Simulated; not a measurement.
One change: `C=N[SiH2]N` becomes `C=N[SiH2]Cl`.

PBE0-D4/def2-TZVP geometries, multiplicity 1. Each molecule was computed in one conformer, which needn't be the lowest.

| property | `C=N[SiH2]N` |
| --- | --- |
| size of the dipole moment (ωB97M-V/def2-TZVPP) / D | 1.38 |
| HOMO–LUMO gap (PBE/def2-TZVPP) / eV | 3.64 |
| size of the dipole moment (B3LYP/def2-TZVPP) / D | 1.34 |
| HOMO–LUMO gap (ωB97M-V/def2-TZVPP) / eV | 10.70 |
| HOMO energy (B3LYP/def2-TZVPP) / eV | -6.75 |
| HOMO energy (ωB97M-V/def2-TZVPP) / eV | -9.29 |

(1) What does the change do to each property? (Best estimate.)

## Answers

(1) Computed: 
| property | `C=N[SiH2]Cl` | shift |
| --- | --- | --- |
| size of the dipole moment (ωB97M-V/def2-TZVPP) / D | 1.21 | -0.17 |
| HOMO–LUMO gap (PBE/def2-TZVPP) / eV | 3.80 | 0.16 |
| size of the dipole moment (B3LYP/def2-TZVPP) / D | 1.16 | -0.18 |
| HOMO–LUMO gap (ωB97M-V/def2-TZVPP) / eV | 10.88 | 0.18 |
| HOMO energy (B3LYP/def2-TZVPP) / eV | -7.36 | -0.61 |
| HOMO energy (ωB97M-V/def2-TZVPP) / eV | -9.90 | -0.61 |

With PBE0 the HOMO falls by 0.64 eV and the LUMO falls by 0.47 eV, so the gap widens by about 0.17 eV. PBE moves the HOMO by -0.64 eV and ωB97M-V by -0.61 eV. The zero-point energy changes by -63.0 kJ/mol with -6 modes. Dipoles are sizes alone; their direction can turn.

B3LYP here is the variant with VWN-RPA as its local correlation; programs differ in this.

Positive LUMOs are unbound, so they and the gaps depend on the basis.

Wall-clock times of runs on species here (8 to 10 atoms): PBE0-D4/def2-TZVPP single point (2 runs), 2.3 to 3.5 s each; B97M-V/def2-TZVPP single point (2 runs), 6 to 12 s each; PBE0-D4/def2-TZVP relaxation (2 runs), 33 to 37 s each; PBE0-D4/def2-TZVP vibrational analysis (2 runs), 2 to 2.3 min each. They ran on 2 threads of Arm Neoverse V1 or Intel Xeon Platinum 8488C. The hosts were shared, so the times are rough. The program was a development build.
